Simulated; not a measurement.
Computed order of ionisation of roentgenium. At each step one electron was removed from each of the four highest sub-shells of the ion before, moves of one valence electron (up to charge 6) and the configuration listed by NIST were tried, and the lowest configuration was kept. Code: a radial shooting solver on a logarithmic mesh with Libxc functionals. Model: scalar-relativistic Kohn-Sham, PBE, spin-polarised, spherical densities, finite nucleus; Fermi nuclear charge, rms radius of each element as measured or else 0.836 A^(1/3) + 0.57 fm. Open shells are filled with parallel spins first.

| species | lowest configuration found | margin to the next tried (eV) | IE (eV) |
|---|---|---|---|
| Rg | [Rn] 5f14 6d9 7s2 | 1.706 | 11.839 |
| Rg+ | [Rn] 5f14 6d8 7s2 | 0.637 | 21.461 |
| Rg2+ | [Rn] 5f14 6d8 7s1 | 0.654 | 31.866 |
| Rg3+ | [Rn] 5f14 6d7 7s1 | 0.117 | 42.959 |
| Rg4+ | [Rn] 5f14 6d7 | 0.727 | 55.284 |
| Rg5+ | [Rn] 5f14 6d6 | 1.587 | 68.285 |
| Rg6+ | [Rn] 5f14 6d5 | 7.337 | 86.289 |
| Rg7+ | [Rn] 5f14 6d4 | 53.031 | 100.85 |
| Rg8+ | [Rn] 5f14 6d3 | 54.915 | 115.81 |
| Rg9+ | [Rn] 5f14 6d2 | 56.932 | 131.12 |
| Rg10+ | [Rn] 5f14 6d1 | 59.093 | 146.75 |
| Rg11+ | [Rn] 5f14 | 61.413 | 226.55 |
| Rg12+ | [Hg] 5f14 6p5 | 19.233 | 245.97 |
| Rg13+ | [Hg] 5f14 6p4 | 22.156 | 265.57 |

Open shells are spherical and high-spin; term and fine-structure splittings are not resolved. Spin-orbit splitting is averaged out at the scalar-relativistic level.

Run times: 15 timed runs behind this took 0.37 to 0.46 s of wall time each (median 0.41 s), on one thread (processor not recorded).
